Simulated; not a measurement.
Two members of one family (Series BCl2X), computed with an electronic-structure code in the gas phase. A negative affinity means that the extra electron isn't bound at that geometry and level; within about 0.2 eV of zero the sign isn't settled. Binding counts from free atoms in the multiplicity of their measured ground term, without zero-point energy. A dash marks a value that wasn't run or was left out as unsound. The structures are stationary points that may keep the symmetry of their start. Remarks come from the PBE and PBE0 runs and from stability tests at other levels; not every state was tested. A HOMO above zero means that the electron is unbound at that level and held by the basis, or that self-interaction error raises the level; the energy of removing that electron tells which.

First: BCl2Me (singlet, charge 0, PBE-D4/def2-SVP geometry).

```xyz
7

B    -0.301    0.512    0.540
Cl    0.190    0.424    2.235
Cl   -1.382    1.827    0.074
C     0.243   -0.511   -0.510
H     1.233   -0.141   -0.863
H    -0.405   -0.598   -1.403
H     0.422   -1.512   -0.072
```

| level | HOMO (eV) | LUMO (eV) | gap (eV) | vertical EA (eV) | binding per atom (eV) |
| --- | --- | --- | --- | --- | --- |
| PBE-D4/def2-SVP | -7.29 | -1.94 | 5.35 | – | 3.99 |
| PBE-D4/def2-TZVP | -7.52 | -2.24 | 5.28 | – | 3.94 |
| PBE-D4/def2-TZVPD | -7.57 | -2.34 | 5.24 | -0.31 | 3.94 |
| PBE0-D4/def2-TZVPD | -8.99 | -1.38 | 7.61 | -0.40 | 3.89 |
| HSE06-D4/def2-TZVP | -8.55 | -1.67 | 6.88 | – | 3.90 |

Remarks: HOMO above zero (-1 doublet).

Second: BCl2(SiH3) (singlet, charge 0, PBE-D4/def2-SVP geometry).

Cartesian coordinates in Å:
```
B -0.120 0.307 1.077
Cl -1.711 0.341 1.827
Cl 1.284 0.663 2.075
Si 0.095 -0.205 -0.874
H 1.324 0.417 -1.477
H -1.115 0.182 -1.682
H 0.244 -1.705 -0.945
```

Task: Estimate how these quantities change from the first to the second (second minus first).

Result: 
```
             level  Δ HOMO (eV)  Δ LUMO (eV)  Δ gap (eV)  Δ vertical EA (eV)  Δ binding per atom (eV)
   PBE-D4/def2-SVP         0.27        -0.98       -1.25                   –                    -0.70
  PBE-D4/def2-TZVP         0.35        -0.92       -1.27                   –                    -0.68
 PBE-D4/def2-TZVPD         0.36        -0.90       -1.26                0.94                    -0.68
PBE0-D4/def2-TZVPD         0.53        -0.97       -1.50                1.05                    -0.66
HSE06-D4/def2-TZVP         0.51        -0.99       -1.50                   –                    -0.66
```

Remarks: HOMO above zero (-1 doublet).

Timing: 20 timed runs behind this (inputs of 7 atoms) took 0.5 to 5.5 s of wall time each (median 1.9 s), on 4 threads of Arm Neoverse V1 or Arm Neoverse V2. For example: PBE-D4/def2-SVP single point (2 runs), 0.5 to 0.6 s each; PBE0-D4/def2-TZVP single point (2 runs), 1.2 to 2 s each; PBE-D4/def2-TZVP single point (4 runs), 0.9 to 2.1 s each; PBE-D4/def2-TZVPD single point (4 runs), 1.4 to 4.3 s each; PBE0-D4/def2-TZVPD single point (4 runs), 1.7 to 5 s each; PBE-D4/def2-SVP relaxation (2 runs), 3.3 to 5.5 s each. Launch command: `dft run in.yaml --threads 4 --pin off --events-out ev --progress --plain --max-ram 3916MiB`. This isn't a like-for-like benchmark. The hosts were shared, and the program was a development build.
